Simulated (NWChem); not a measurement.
System: C₆H₁₀AlN; SMILES of its parts [AlH2][CH3].c1ccccn1

```xyz
18

Al    -0.7119    -2.0298    -0.0077
H     -1.5681    -2.0858    -1.3725
H     -1.5894    -2.0884     1.3434
C      1.0600    -2.9193     0.0046
H      1.6740    -2.6974    -0.8861
H      0.9158    -4.0142     0.0080
H      1.6651    -2.6906     0.8996
C      0.2735     2.7098     0.0013
C     -1.0385     2.2391     0.0042
C     -1.2540     0.8676     0.0028
N     -0.2455    -0.0129    -0.0013
C      1.0151     0.4334    -0.0038
C      1.3188     1.7905    -0.0027
H      0.4779     3.7832     0.0023
H     -1.8891     2.9228     0.0075
H     -2.2622     0.4430     0.0053
H      1.7954    -0.3317    -0.0068
H      2.3612     2.1132    -0.0049
```
Atoms are numbered in this order, from 1.

All runs: NWChem. Pople sets run with spherical d functions. The geometry was optimised at PBE0/def2-SVP. Not confirmed as a minimum by frequencies. B3LYP is NWChem's, with the RPA form of VWN correlation. Vzz is the largest principal value of the second derivative of the potential at the nucleus (NWChem prints the opposite sign); η is the asymmetry. Non-relativistic.

**Question.** Predict the results for B3LYP/6-31G*. Quantities: Vzz Al1 (a.u.); η Al1; Vzz N11 (a.u.); η N11.

**Answer.** The vzz Al1 (a.u.) is 0.672, the η Al1 is 0.10 and the vzz N11 (a.u.) comes out as -0.678. The η N11 is 0.08.
